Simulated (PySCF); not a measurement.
## Astatine: a sound run and one with changed settings

Sound run: At⁺ [Xe] 4f14 5d10 6s2 6p4, At²⁺ [Xe] 4f14 5d10 6s2 6p3. All numbers are calculated (PySCF 2.14, a scalar-relativistic core potential, in cc-pVDZ-PP with ECP60MDF). The sound run starts from symmetry-adapted Hartree-Fock orbitals and uses a fine grid where one is needed.

Changed run: 26 angular points. This setting is unsound on purpose.

| species | method | sound run (hartree) | changed run (hartree) | converged |
| --- | --- | --- | --- | --- |
| At⁺ | UHF | -261.02166 | -261.02166 | yes |
| At⁺ | MN15 | -261.55355 | -261.55414 | yes |
| At⁺ | M06-L | -262.21925 | -262.22032 | yes |
| At²⁺ | UHF | -260.41080 | -260.41080 | yes |
| At²⁺ | MN15 | -260.90417 | -260.90417 | yes |
| At²⁺ | M06-L | -261.57160 | -261.57160 | yes |

Ionisation energy of At⁺:

```
method  sound run (eV)  changed run (eV)
   UHF          16.622            16.622
  MN15          17.670            17.687
 M06-L          17.623            17.653
```

A coarse angular grid integrates products of high-l functions wrongly, so density functionals can shift, and the SCF can exploit the error; Hartree-Fock and MP2 need no grid.

For comparison, NIST gives 17.88 ± 0.02 eV between the lowest levels.

Time and hardware: 14 of the runs behind this (PySCF) needed 0.04 to 0.55 s of wall time each (median 0.07 s), on one thread of Intel Xeon Platinum 8375C. The hosts were shared with other jobs, which can slow a run. Work shared with other runs, such as the integrals, isn't counted.
